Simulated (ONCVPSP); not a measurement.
# Cutoff test, Pd, ONCV

- Element: Pd (Z = 46)
- Generator: ONCVPSP 4.0.1
- Type: optimised norm-conserving Vanderbilt (ONCV)
- Functional: PBE
- Relativity: scalar-relativistic
- Frozen core: [Ar] 3d10
- Valence charge: 18
- Reference configuration: 4s2 4p6 4d10
- Partial waves: 4s: rc 1.10 bohr, ncon 4, nbas 8, qcut 6.9 1/bohr, 2 projectors, debl 3 Ha; 4p: rc 1.20 bohr, ncon 4, nbas 9, qcut 6.9 1/bohr, 2 projectors, debl 0.5 Ha; 4d: rc 1.80 bohr, ncon 3, nbas 8, qcut 8.5 1/bohr, 1 projector
- Local potential: polynomial inside 0.70 bohr (lpopt 5, dvloc0 1 Ha)
- Core correction: Teter function, fcfact 1.75, rcfact 1.65

In the s channel the program set the typed energies aside and used -3.136, 0.250 Ha. In the p channel the program set the typed energies aside and used -1.882, 0.250 Ha.

Question: For each optimised wave give the share of its norm inside rc, the residual kinetic energy above qcut (Ha) and the cutoffs (Ha) for errors of 10, 1, 0.1 and 0.01 mHa per electron.

Answer:

| wave | norm inside rc | residual KE | 10 mHa | 1 mHa | 0.1 mHa | 0.01 mHa |
| --- | --- | --- | --- | --- | --- | --- |
| 4s | 0.715 | 1.1e-02 | 24.3 | 122.0 | 149.5 | 204.1 |
| s projector 2 | 0.064 | 3.8e-03 | 20.5 | 38.5 | 86.5 | 149.5 |
| 4p | 0.705 | 2.3e-03 | 12.9 | 50.6 | 179.6 | 212.5 |
| p projector 2 | 0.046 | 3.9e-04 | 10.3 | 14.5 | 43.5 | 122.1 |
| 4d | 0.698 | 3.3e-07 | 19.5 | 24.6 | 28.7 | 31.9 |

The occupied waves need 122 Ha and 180 Ha for 1 and 0.1 mHa. Note: ghosts flagged at negative energy: s at -15.4 eV; GHOST(+) flagged for p at 331.0 eV. A true bound ghost makes a file unfit for plane-wave use. 1 of 4 tests not solved or not reliable.

The ONCVPSP run behind this took 3.2 s (wall time) on one thread (processor not recorded).
